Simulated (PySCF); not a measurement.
Po²⁺ (polonium, charge +2) across methods

[Xe] 4f14 5d10 6s1 6p2 7s1, high-spin 5P determinant (an excited configuration). All numbers are calculated (PySCF 2.14, scalar relativity through the core potential, in aug-cc-pwCVTZ-PP with ECP60MDF).

```
   method  E (hartree)  mean ε 6s α (eV)  mean ε 6p α (eV)  mean ε 7s α (eV)  Σ⟨r²⟩ (bohr²)   ⟨S²⟩
      LDA    -235.6552           -39.125           -25.581           -12.997          58.90  6.001
BHandHLYP    -235.8938           -42.428           -27.793           -13.585          60.17  6.001
      UHF   -235.05111           -45.783           -30.122           -14.377          61.82  6.004
```

**Question.** Estimate the same row for PBE0.

**Answer.** E (hartree) = -236.0047; mean ε 6s α (eV) = -40.690; mean ε 6p α (eV) = -26.696; mean ε 7s α (eV) = -13.375; Σ⟨r²⟩ (bohr²) = 58.90; ⟨S²⟩ = 6.002.

⟨L²⟩ = 3.09 against 2 for a pure P term, so this real determinant mixes terms. Energies and moments cover only the electrons outside the core potential. Spin-orbit coupling is strong in this species (close to jj coupling), so the high-spin LS determinant is a model state, not a physical level. The outer electron is Rydberg-like, and this basis confines it to a smaller radius and binds it less than a complete one would.
